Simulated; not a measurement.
A structure relaxed at PBE-D4/def2-SVP, charge 0, singlet:

Cartesian coordinates in Å:
```
Ge 1.933 1.779 -0.072
Ge -2.106 -1.648 1.257
Ge 0.356 -1.348 1.096
Ge 0.382 1.005 -1.925
Ge -1.324 -0.087 -0.411
C 0.759 0.299 0.054
```

Question: Give its formula.

Answer: Ge₅C.

Question: Summarise the bond lengths by kind (pairs closer than 1.2 times the sum of covalent radii, bridged metal pairs left out).

Answer: 5 × Ge–Ge 2.41 to 2.59 Å; 4 × C–Ge 1.89 to 2.17 Å.

The restricted singlet is unstable towards broken spin symmetry in Hartree–Fock (as tested in another run); at PBE-D4/def2-SVP this wasn't settled. Another isomer (singlet) lies 1.92 eV lower at PBE0-D4/def2-TZVP; other spin states weren't run for this one.

Run time: the PBE-D4/def2-SVP relaxation behind this (6 atoms in its input) needed 8 s on 4 threads of Intel Xeon 6975P-C. The host was shared, so the time is rough. The program was a development build.
